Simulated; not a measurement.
Reactions of `[CH3][AlH][CH](F)S`.

Calculated with an electronic-structure code (gas phase, PBE0-D4/def2-TZVP geometries, no zero-point term in ΔE). CCSD(T)/CBS is the MP2 limit (def2-TZVPP, def2-QZVPP) plus CCSD(T) − MP2 in def2-TZVPP, frozen cores. This one scheme is used for every species, atoms too. For atomizations the MP2-based limit and the directly extrapolated one differ by several kJ/mol either way, and by 10 to 25 for some Ge, Se and Sn compounds, so smaller differences from it don't rank the levels. Functionals use def2-TZVPP. Open shells (•) are unrestricted, without spin–orbit coupling. Spin–orbit coupling would lower the free atoms: a little for Al, C, F, S. Bonds to Ge, Se, Zn are less sure, by a few kJ/mol each and by 10 to 20 or more in all where they break to atoms, as the def2 sets lack core-valence functions. Scalar relativity is left out up to krypton. Each species was taken in one conformer, which may not be the lowest. Close contacts that the SMILES don't draw, and that count in the energies: S···Al 2.59 Å in `[CH3][AlH][CH](F)S`; Al···S 2.55 Å in `F[CH](S)[AlH][SiH3]`.

```csv
reaction,CCSD(T)/CBS(def2) (kcal/mol)
`[CH3][AlH][CH](F)S` + `C#C[O][Zn][CH3]` → `C#C[O][AlH][CH3]` + `[CH3][Zn][CH](F)S`,?
`[CH3][AlH][CH](F)S` + SiH₄ → `F[CH](S)[AlH][SiH3]` + CH₄,?
`[CH3][AlH][CH](F)S` → `[CH3][AlH][S]CF`,-27.9
`[CH3][AlH][CH](F)S` + `C#C[SiH2]F` → `C#[C][AlH][CH3]` + `F[SiH2]C(F)S`,-2.8
`[CH3][AlH][CH](F)S` + `N=C=O` → `[CH3][AlH][N]=C=O` + `FCS`,-36.7
`[CH3][AlH][CH](F)S` → Al• + 2 C• + F• + 6 H• + S•,887.8
`[CH3][AlH][CH](F)S` + `NC[SiH3]` → `[CH3][AlH][NH]C[SiH3]` + `FCS`,-23.6
`[CH3][AlH][CH](F)S` + `[SH][GeH3]` → `[CH3][AlH][S][GeH3]` + `FCS`,-31.3
`[CH3][AlH][CH](F)S` + H₂ → `[CH3][AlH2]` + `FCS`,?
`[CH3][AlH][CH](F)S` + H₂Se → `FC(S)[SeH]` + `[CH3][AlH2]`,13.5
```

Task: Fill in the missing values. (An estimate is asked.)

Result: The calculation gave: `[CH3][AlH][CH](F)S` + `C#C[O][Zn][CH3]` → `C#C[O][AlH][CH3]` + `[CH3][Zn][CH](F)S`: -12.4 kcal/mol; `[CH3][AlH][CH](F)S` + SiH₄ → `F[CH](S)[AlH][SiH3]` + CH₄: -3.4 kcal/mol; `[CH3][AlH][CH](F)S` + H₂ → `[CH3][AlH2]` + `FCS`: -3.4 kcal/mol.

Largest T1 diagnostic: 0.018, for Al•.

Wall times of runs on species here (2 to 15 atoms): PBE0-D4/def2-TZVPP single point (22 runs), 0.05 to 7 s each on 2 to 4 threads; PBE0-D4/def2-TZVP relaxation (22 runs), 0.15 s to 2.1 min each on 2 to 4 threads, plus one NVIDIA H100 GPU for one of the runs; MP2/def2-QZVPP single point (12 runs), 7 to 51 s each on 2 to 4 threads; PBE0-D4/def2-TZVP vibrational analysis (20 runs), 0.15 s to 4.4 min each on 2 to 4 threads, plus one NVIDIA H100 GPU for one of the runs. They ran on various AMD EPYC, Arm Neoverse and Intel Xeon processors (where recorded). Some hosts and some GPUs were shared, so the times are rough. The program was a development build.
